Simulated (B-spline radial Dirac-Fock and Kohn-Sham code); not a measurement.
These are calculated numbers from a radial B-spline solver; the model is relaxed Dirac-Fock hole states (ΔSCF) with Breit and QED corrections and a finite nucleus. Free neutral atoms up to Cf, the lines Kα1, Kβ1, Lα1, Lβ1, Lβ2, Lγ1, Lℓ and Mα1 where both subshells are closed (so no Lα of most 3d metals and no Mα of most lanthanides); Na, Y were not searched.

Q: Bi Mα1 is computed at 2425.2 eV. Which of the searched lines of other elements lie within 55 eV and could overlap it in an energy-dispersive spectrum?

A: Tc Lα1 at 2425.4 eV (0); Mo Lβ1 at 2396.2 eV (-29); Rh Lℓ at 2374.5 eV (-51).

Q: Sr Kα1 is computed at 14163.5 eV. Which of the searched lines of other elements lie within 125 eV and could overlap it in an energy-dispersive spectrum?

A: Kr Kβ1 at 14109.1 eV (-54); Rn Lβ2 at 14075.5 eV (-88); Pu Lα1 at 14277.0 eV (+113); Tl Lγ1 at 14288.4 eV (+125).
